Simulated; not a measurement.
The numbers below are computed, except where a source is named.
Sg X, configuration [Rn] 5f11. Code: a radial shooting solver on a logarithmic mesh with Libxc functionals. Model: scalar-relativistic Kohn-Sham, PBE, spin-polarised, spherical densities, finite nucleus; open shells are filled with parallel spins first (spin-orbit coupling, left out, can overturn this in heavy ions); Fermi nuclear charge, rms radius 5.97 fm (estimated from 0.836 A^(1/3) + 0.57 fm).

Local quantities along the radius. ELF = 1/(1 + alpha^2) is the electron localisation function; alpha = (tau - tau_W)/tau_unif compares the Pauli kinetic energy density with that of the uniform gas (summed over spins); r v_xc is r times the local exchange-correlation potential of spin up (hartree bohr); 4 pi r^2 rho is in e/bohr; s = |grad rho|/(2 (3 pi^2)^(1/3) rho^(4/3)) is the reduced gradient. tau is taken from the large components.

r (bohr)     ELF    alpha    r v_xc  4 pi r^2 rho       s
0.0009653  1.000  0.01830   -0.1980         46.83  0.9717
0.001287   0.999  0.02286   -0.2258         63.21  0.8662
0.001717   0.999  0.02982   -0.2599         83.18  0.7898
0.002272   0.998  0.04070   -0.2988         105.3  0.7409
0.00303    0.996  0.06000   -0.3432         128.6  0.7154
0.004042   0.991  0.09644   -0.3895         148.9  0.7142
0.00539    0.971   0.1717   -0.4336         160.8  0.7353
0.007132   0.900   0.3327   -0.4693         160.7  0.7675
0.009513   0.677   0.6911   -0.4960         149.8  0.7734
0.01269    0.395    1.238   -0.5157         138.9  0.6600
0.01679    0.351    1.361   -0.5593         145.4  0.4245
0.02239    0.557   0.8927   -0.6844         177.7  0.2862
0.02986    0.740   0.5933   -0.8187         213.0  0.3332
0.03983    0.688   0.6729   -0.8874         210.8  0.4480
0.0527     0.414    1.190   -0.8868         179.1  0.4461
0.07029    0.410    1.198   -0.9783         181.3  0.2247
0.09375    0.676   0.6928    -1.200         214.6  0.2475
0.124      0.591   0.8313    -1.237         186.6  0.4136
0.1654     0.330    1.426    -1.183         142.4  0.2793
0.2207     0.633   0.7611    -1.462         163.2  0.1888
0.2943     0.649   0.7353    -1.489         131.3  0.4360
0.3894     0.301    1.524    -1.245         70.31  0.4511
0.5194     0.569   0.8711    -1.445         62.97  0.2339
0.6927     0.585   0.8418    -1.502         50.22  0.4137
0.9166     0.468    1.066    -1.379         29.28  0.5099
1.222      0.560   0.8857    -1.228         14.75  0.7184
1.63       0.473    1.056   -0.8483         4.334   1.511
2.175      0.107    2.895   -0.5852        0.4963   4.222
2.877      0.003    19.48   -0.2746       0.01757   16.84
3.838      0.000    448.3  -0.05557     0.0001039   119.2

On this mesh the ELF has minima near r = 0.015, 0.061, 0.17, 0.39, 0.92 bohr, which separate the shells, and maxima near 0.034 (0.75), 0.11 (0.69), 0.25 (0.71), 0.60 (0.64), 1.4 (0.56).

Cost: the run behind this took 0.31 s of wall time on one thread of Arm Neoverse V2. The host was shared with other jobs, which can slow a run.
